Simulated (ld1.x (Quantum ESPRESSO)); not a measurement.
# Eu (Z = 63): excitation energies, all-electron against TM

```json
{"Element": "europium (Eu)", "Generator": "ld1.x (Quantum ESPRESSO) 7.5", "Type": "norm-conserving Troullier–Martins (Kleinman–Bylander form)", "Functional": "PBEsol", "Relativity": "fully relativistic", "Frozen core": "[Kr]", "Valence charge": "27", "Reference configuration": "4d10 4f7 5s2 5p6 5d0 6s2 6p0", "Partial waves": "5p (bound): rc 2.20 bohr; 4d (bound): rc 0.60 bohr; 4f (bound): rc 0.90 bohr; 5s (bound): rc 1.30 bohr", "Local potential": "the s channel", "Core correction": "a·sin(br)/r model core inside 0.55 bohr"}
```

Open shells are filled in proportion to 2j + 1 (rel_dist='average').

Occupied shells without a wave of their own: 6s. They enter only through the test configuration that unscreens the potential, and ld1.x also counts them in the model core charge.

Energies are relative to the spin-unpolarised reference configuration 4d10 4f7 5s2 5p6 5d0 6s2 6p0; without spin polarisation the order of configurations can differ from experiment.

ld1.x takes every shell without a wave as core, so the model core holds the 6s electrons as well and exchange and correlation see them twice. This cancels in the reference configuration, but the file is broken for other ones, and its errors say nothing about a proper core correction.

```csv
valence configuration,charge,ΔE all-electron (eV),error AE − PS (meV)
4d10 4f7 5s2 5p6 5d0 6s1 6p0,+1,6.037,-196
4d10 4f7 5s2 5p6 5d0 6s0 6p0,+2,17.168,-852
4d10 4f6 5s2 5p6 5d0 6s0 6p0,+3,41.541,-1162
4d10 4f7 5s2 5p6 5d1 6s0 6p0,+1,7.581,-1397
4d10 4f7 5s1 5p6 5d0 6s2 6p0,+1,50.215,-55
4d10 4f6 5s2 5p6 5d1 6s1 6p0,+1,9.935,-1847
4d10 4f7 5s2 5p6 5d0 6s0 6p2,0,5.135,-184
```

A Bessel basis up to 400 Ry misses an occupied level by 1.93 Ry, so cutoffs and ghosts were not judged.

Timing: the run behind this took 4.5 s of wall time on one thread (processor not recorded).
